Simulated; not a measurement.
H4Si2, singlet, at the geometry of the source list.

The program was given this input:
Input:
```yaml
crystal:
  periodic: [false, false, false]
  atoms:
    - {symbol: Si, position_ang: [-0.55400000, -0.01010000, -0.00640000]}
    - {symbol: Si, position_ang: [1.55890000, 0.86810000, -0.09950000]}
    - {symbol: H, position_ang: [-0.93970000, -0.99400000, -1.03200000]}
    - {symbol: H, position_ang: [-1.48610000, 1.11320000, -0.20730000]}
    - {symbol: H, position_ang: [-0.98950000, -0.62700000, 1.25750000]}
    - {symbol: H, position_ang: [2.41040000, -0.35010000, 0.08770000]}
basis:
  gaussian:
    orbitals: 6-31G
magnetization: {spin_polarized: false}
correlation: {method: ccsd, electrons: outside_noble_gas}
```

Problem. Give the MP2 correlation energy at the level the program with CCSD/6-31G.

Solution. -0.0948 Eh

Problem. Estimate the T1 diagnostic that CCSD/6-31G returns for this input.

Solution. 0.012

Problem. What is the computed total energy (CCSD/6-31G)?

Solution. -580.132157 Ha

Problem. What coupled-cluster correlation energy (without the perturbative part) does CCSD/6-31G give?

Solution. -0.1301 Eh

Problem. Predict the number of basis functions from CCSD/6-31G.

Solution. 34
